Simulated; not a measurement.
The numbers below are computed, except where a source is named.
Exchange energies: the exact (Fock) value of the Kohn-Sham orbitals and density-functional approximations, as 100 (|E| - |E exact|)/|E exact|, negative where the magnitude is too small. Species: Li [He] 2s1; Li+ [He]; Cd+ [Kr] 4d10 5s1; Xe3+ [Kr] 4d10 5s2 5p3. Level of theory: non-relativistic Kohn-Sham, PBE, spin-polarised, spherical densities, point nucleus (a radial shooting solver on a logarithmic mesh with Libxc functionals). Every spin shell is full or empty, so the densities are truly spherical. Functionals are evaluated on that one density, not self-consistently.

functional,Li,Li+,Cd+,Xe3+
exact (hartree),-1.77080,-1.63932,-148.651,-178.151
LDA,-13.51,-13.90,-4.92,-4.73
B88,-0.11,-0.20,+0.04,+0.01
PBE,-1.10,-1.36,-0.41,-0.43
RPBE,+0.61,+0.35,-0.21,-0.25
OPTX,+0.09,-0.08,+1.21,+1.30
SOGGA,-5.70,-5.99,-2.30,-2.23
TPSS,+0.48,+0.36,-0.25,-0.32
SCAN,+0.16,+0.37,+0.19,+0.14
MS2,+0.62,+0.50,-0.56,-0.61
Tao-Mo,+0.63,+0.51,-0.78,-0.83

Time and hardware: 4 timed runs behind this took 0.12 to 0.33 s of wall time each, on one thread (processor not recorded).
